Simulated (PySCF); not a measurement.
C6H14B, charge +1, singlet, at the geometry of the source list (a state made from the parent by changing its charge); B3LYP/STO-3G in PySCF.

PySCF was given this input:
```python
from pyscf import gto, scf, dft

mol = gto.Mole()
mol.atom = '''
    C    -1.156500    1.727400    0.338100
    C    -1.164100    1.343300   -0.968900
    B     0.077700    0.208200   -0.116500
    C    -0.430500   -1.165400    0.363400
    C    -1.909800   -1.551000    0.264100
    C     1.540000    0.641700   -0.360400
    C     2.630500   -0.280800    0.201000
    H    -0.561900    2.562100    0.681200
    H    -1.838100    1.303900    1.062400
    H    -0.625000    1.911000   -1.714300
    H    -1.906600    0.650700   -1.343400
    H     0.163000   -1.961400   -0.102500
    H    -0.132400   -1.244400    1.422400
    H    -2.210900   -1.649600   -0.776800
    H    -2.075000   -2.513600    0.741400
    H    -2.561200   -0.827900    0.748100
    H     1.707300    0.705700   -1.446100
    H     1.735000    1.664100   -0.019200
    H     3.613800    0.111400   -0.038700
    H     2.548800   -0.355900    1.279900
    H     2.555600   -1.279300   -0.215400
'''
mol.basis = 'sto-3g'
mol.charge = 1
mol.spin = 0
mol.verbose = 4
mol.build()

mf = dft.RKS(mol)
mf.xc = 'b3lyp'
mf.diis = False
mf.damp = 0.3
mf.diis_start_cycle = 200
mf.max_cycle = 150
mf.kernel()
```

It wrote (shortened):

```
PySCF version 2.14.0

[INPUT] verbose = 4
[INPUT] num. atoms = 21
[INPUT] num. electrons = 54
[INPUT] charge = 1
[INPUT] spin (= nelec alpha-beta = 2S) = 0
[INPUT] symmetry False subgroup None
[INPUT] Mole.unit = angstrom
[INPUT] Symbol           X                Y                Z      unit          X                Y                Z       unit  Magmom
[...]
nuclear repulsion = 293.189998571502
number of shells = 35
number of NR pGTOs = 147
number of NR cGTOs = 49
basis = sto-3g
ecp = {}

******** <class 'pyscf.dft.rks.RKS'> ********
method = RKS
initial guess = minao
damping factor = 0.3
level_shift factor = 0
DIIS disabled
SCF conv_tol = 1e-09
SCF conv_tol_grad = None
SCF max_cycles = 150
direct_scf = True
direct_scf_tol = 1e-13
XC library pyscf.dft.libxc version 7.1.2
    S. Lehtola, C. Steigemann, M. J. T. Oliveira, and M. A. L. Marques,  SoftwareX 7, 1–5 (2018)
XC functionals = b3lyp
    P. J. Stephens, F. J. Devlin, C. F. Chabalowski, and M. J. Frisch,  J. Phys. Chem. 98, 11623 (1994)
radial grids:
    Treutler-Ahlrichs [JCP 102, 346 (1995); DOI:10.1063/1.469408] (M4) radial grids

becke partition: Becke, JCP 88, 2547 (1988); DOI:10.1063/1.454033
pruning grids: <function nwchem_prune>
grids dens level: 3
symmetrized grids: False
atomic radii adjust function: <function treutler_atomic_radii_adjust>
small_rho_cutoff = 0
Set gradient conv threshold to 3.16228e-05
Initial guess from minao.
tot grids = 236072
init E= -259.161102204367
[...]
cycle= 1 E= -258.484644324442  delta_E= 0.676  |g|= 0.318  |ddm|= 5.32
[...]
cycle= 2 E= -258.5163400811  delta_E= -0.0317  |g|= 0.118  |ddm|= 0.627
[...]
cycle= 3 E= -258.520381219182  delta_E= -0.00404  |g|= 0.0508  |ddm|= 0.231
[...]
cycle= 4 E= -258.521041316094  delta_E= -0.00066  |g|= 0.0258  |ddm|= 0.102
[...]
cycle= 5 E= -258.521169236562  delta_E= -0.000128  |g|= 0.017  |ddm|= 0.0536
[...]
cycle= 6 E= -258.521210715489  delta_E= -4.15e-05  |g|= 0.0128  |ddm|= 0.0362
[...]
cycle= 7 E= -258.521231245261  delta_E= -2.05e-05  |g|= 0.00996  |ddm|= 0.0273
[...]
cycle= 8 E= -258.521243316265  delta_E= -1.21e-05  |g|= 0.00786  |ddm|= 0.0214
[...]
cycle= 9 E= -258.521250768689  delta_E= -7.45e-06  |g|= 0.00621  |ddm|= 0.0168
[...]
cycle= 10 E= -258.521255412562  delta_E= -4.64e-06  |g|= 0.00491  |ddm|= 0.0133
[...]
cycle= 11 E= -258.521258317722  delta_E= -2.91e-06  |g|= 0.00388  |ddm|= 0.0105
[...]
cycle= 12 E= -258.521260134142  delta_E= -1.82e-06  |g|= 0.00307  |ddm|= 0.00832
[...]
cycle= 13 E= -258.521261271008  delta_E= -1.14e-06  |g|= 0.00243  |ddm|= 0.00658
[...]
cycle= 14 E= -258.52126198207  delta_E= -7.11e-07  |g|= 0.00192  |ddm|= 0.00521
[...]
cycle= 15 E= -258.521262427063  delta_E= -4.45e-07  |g|= 0.00152  |ddm|= 0.00412
[...]
cycle= 16 E= -258.521262705421  delta_E= -2.78e-07  |g|= 0.0012  |ddm|= 0.00326
[...]
cycle= 17 E= -258.521262879607  delta_E= -1.74e-07  |g|= 0.000952  |ddm|= 0.00258
[...]
cycle= 18 E= -258.521262988574  delta_E= -1.09e-07  |g|= 0.000753  |ddm|= 0.00204
[...]
cycle= 19 E= -258.521263056759  delta_E= -6.82e-08  |g|= 0.000595  |ddm|= 0.00161
[...]
cycle= 20 E= -258.521263099416  delta_E= -4.27e-08  |g|= 0.000471  |ddm|= 0.00128
[...]
cycle= 21 E= -258.521263126107  delta_E= -2.67e-08  |g|= 0.000372  |ddm|= 0.00101
[...]
cycle= 22 E= -258.521263142804  delta_E= -1.67e-08  |g|= 0.000295  |ddm|= 0.000798
[...]
cycle= 23 E= -258.521263153252  delta_E= -1.04e-08  |g|= 0.000233  |ddm|= 0.000631
[...]
cycle= 24 E= -258.521263159788  delta_E= -6.54e-09  |g|= 0.000184  |ddm|= 0.000499
[...]
cycle= 25 E= -258.521263163879  delta_E= -4.09e-09  |g|= 0.000146  |ddm|= 0.000395
[...]
cycle= 26 E= -258.521263166438  delta_E= -2.56e-09  |g|= 0.000115  |ddm|= 0.000312
[...]
cycle= 27 E= -258.521263168039  delta_E= -1.6e-09  |g|= 9.12e-05  |ddm|= 0.000247
[...]
cycle= 28 E= -258.52126316904  delta_E= -1e-09  |g|= 7.22e-05  |ddm|= 0.000195
[...]
cycle= 29 E= -258.521263169666  delta_E= -6.26e-10  |g|= 5.71e-05  |ddm|= 0.000155
[...]
cycle= 30 E= -258.521263170059  delta_E= -3.93e-10  |g|= 4.51e-05  |ddm|= 0.000122
[...]
cycle= 31 E= -258.521263170304  delta_E= -2.45e-10  |g|= 3.57e-05  |ddm|= 9.67e-05
[...]
cycle= 32 E= -258.521263170456  delta_E= -1.52e-10  |g|= 2.82e-05  |ddm|= 7.65e-05
[...]
Extra cycle  E= -258.521263170091  delta_E= 3.64e-10  |g|= 4.4e-05  |ddm|= 8.64e-05
converged SCF energy = -258.521263170091
```
